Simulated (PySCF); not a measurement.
A mixed set of molecules.

All values: PBE0/pcSseg-1 (PySCF) at PBE0-D3(BJ)/def2-SVP geometries, gas phase, one conformer each. The calculation is non-relativistic, for arsenic too.

(1) Rank by LUMO energy, lowest first.
A. `C1=C(CCC1)/P=P\CP`
B. `C[Si@]1(CCl)CC[SiH2]O1`
C. `C[AsH]C(C)(C)C`

(2) Rank by the highest Hirshfeld charge on any atom, highest value first.
A. `C[Si@]1(CCl)CC[SiH2]O1`
B. `C[AsH]C(C)(C)C`
C. `Cl[C@H]1[C@@H]2C[C@H]3C[C@@H](C2)C[C@@H]1C3`
D. `PC/P=P\C1=CCCC1`

Results:

(1) A (-2.50 eV), B (0.18 eV), C (0.71 eV).

(2) A (+0.434 e), B (+0.163 e), D (+0.083 e), C (+0.039 e).

All values together:

```csv
SMILES,formula,μ (D),HOMO (eV),LUMO (eV),lowest IAO charge (e),highest IAO charge (e),lowest Hirshfeld charge (e),highest Hirshfeld charge (e)
C[AsH]C(C)(C)C,C5H13As,1.13,-6.65,0.71,-0.604 (C),+0.335 (As),-0.175 (C),+0.163 (As)
Cl[C@H]1[C@@H]2C[C@H]3C[C@@H](C2)C[C@@H]1C3,C10H15Cl,2.33,-7.97,0.71,-0.261 (C),+0.146 (H),-0.077 (C),+0.039 (H)
PC/P=P\C1=CCCC1,C6H11P3,2.39,-6.71,-2.50,-0.623 (C),+0.211 (P),-0.167 (C),+0.083 (P)
C[Si@]1(CCl)CC[SiH2]O1,C4H11ClOSi2,1.25,-7.92,0.18,-0.870 (O),+1.268 (Si),-0.324 (O),+0.434 (Si)
```

Conformers: `[PH2:1][CH2:2]/[P:3]=[P:4]\[C:5]1=[CH:6][CH2:7][CH2:8][CH2:9]1` with H–P1–C2–P3 52° and -42°, P1–C2–P3–P4 -95°, P3–P4–C5–C6 -77°, C5–C6–C7–C8 -15°, C6–C7–C8–C9 25°, C7–C8–C9–C5 -25°, P4–C5–C9–C8 -171°; `[CH3:1][Si@:2]1([CH2:3][Cl:4])[CH2:5][CH2:6][SiH2:7][O:8]1` with C1–Si2–C3–Cl4 -67°, C1–Si2–C5–C6 -93°, Si2–C5–C6–Si7 -33°, C5–C6–Si7–O8 28°, C6–Si7–O8–Si2 -10°.

Timing: 4 timed runs behind this (PBE0/pcSseg-1 NMR shielding; inputs of 19 to 26 atoms) took 31 to 85 s of wall time each, on 1 to 2 threads of AMD EPYC 9B45 or Arm Neoverse N1 (where recorded). Some hosts were shared, so the times are rough.
